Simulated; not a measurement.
Values are calculated unless marked as measured or tabulated.
O2+, 6 electrons, occupied as [He] 2s2 2p2.

Level of theory: Dirac Kohn-Sham, LDA (Slater exchange, Perdew-Wang correlation), spin-unpolarised, spherical densities, finite nucleus; open shells fill j = l - 1/2 first; Fermi nuclear charge, rms radius 2.6991 fm (a radial shooting solver on a logarithmic mesh with Libxc functionals).

Energy parts (eV):
part                     energy
total                 -1977.738
kinetic                1973.112
electron-nucleus      -4492.711
Hartree                 726.176
exchange-correlation   -184.314

Orbitals (lengths in bohr, moments of r in powers of bohr; r(90%) holds 90 % of the orbital's charge):
1s1/2: occ. 2; eigenvalue (eV) -553.8067; r(90%) 0.359; <r> 0.2005; <1/r> 7.597
2s1/2: occ. 2; eigenvalue (eV) -58.0103; r(90%) 1.62; <r> 1.034; <1/r> 1.409
2p1/2: occ. 2; eigenvalue (eV) -43.3778; r(90%) 1.67; <r> 0.9999; <1/r> 1.313
2p3/2: occ. 0; eigenvalue (eV) -43.3248; r(90%) 1.67; <r> 1.001; <1/r> 1.311
3s1/2: occ. 0; eigenvalue (eV) -14.1355; r(90%) 4.61; <r> 3.116; <1/r> 0.4505
3p1/2: occ. 0; eigenvalue (eV) -11.0729; r(90%) 5.19; <r> 3.446; <1/r> 0.4019
3p3/2: occ. 0; eigenvalue (eV) -11.0654; r(90%) 5.19; <r> 3.448; <1/r> 0.4015

The highest occupied level is 2p1/2 at -43.378 eV. The density falls to 0.001 e/bohr^3 at r = 2.58 bohr. For comparison, the ionisation energy in NIST's Atomic Spectra Database is 54.936 eV (semi-empirical). In exact Kohn-Sham theory the highest level is minus the ionisation energy, but local and semilocal functionals leave it too shallow, through self-interaction and a potential that decays too fast; potentials with the right tail come closer. Summed over all electrons, <r^2> = 5.148 bohr^2, which gives a Langevin (diamagnetic) susceptibility term of -4.08 x 10^-6 cm^3/mol. The electron density at the nucleus is 320.8 e/bohr^3.

Beside tabulated values, note that spin-unpolarised runs miss the spin-polarisation part of the exchange energy of open shells.

Timing: the calculation behind this took 0.07 s on one thread (processor not recorded).
